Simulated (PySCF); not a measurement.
## C₆ coefficients of unlike pairs at BLYP

Calculated with PySCF 2.14 from the dipole response of each species, C₆(A,B) = (3/π) ∫ α_A(iu) α_B(iu) du, in atomic units, from isotropic polarisabilities. For ions this is the dispersion term alone; charge-induced terms of lower order in 1/R come first.

| species | configuration | basis | relativity | α (bohr³) | C₆ (like pair) |
| --- | --- | --- | --- | --- | --- |
| In²⁺ | [Kr] 4d10 5s1 (2S) | aug-cc-pVTZ-PP with one added diffuse shell each of d, f type with ECP28MDF (6s5p5d3f) | core potential | 12.58 | 52.64 |
| Rn | [Rn] (1S) | aug-cc-pwCVTZ-PP with ECP60MDF (8s7p6d4f1g) | core potential | 35.80 | 444.1 |
| N³⁺ | [He] 2s2 (1S) | aug-cc-pCVTZ-DK with one added diffuse shell each of s, p, d, f type (8s7p5d3f) | spin-free X2C | 2.118 | 2.087 |
| Mn⁺ | [Ar] 3d5 4s1 (7S) | aug-cc-pVTZ (8s7p5d3f2g) | none | 27.50 | 141.7 |

(1) Estimate C₆ for Mn⁺ with Rn.

No spin-orbit coupling is included.

The other pairs:

| pair | C₆ |
| --- | --- |
| Mn⁺, In²⁺ | 83.88 |
| Rn, In²⁺ | 152.7 |
| N³⁺, In²⁺ | 10.41 |
| N³⁺, Rn | 30.23 |
| Mn⁺, N³⁺ | 16.15 |

Results:

(1) The integral gives 243.4. The combination rule 2 C_A C_B / (C_A α_B/α_A + C_B α_A/α_B) gives 239.5 and the geometric mean 250.9.
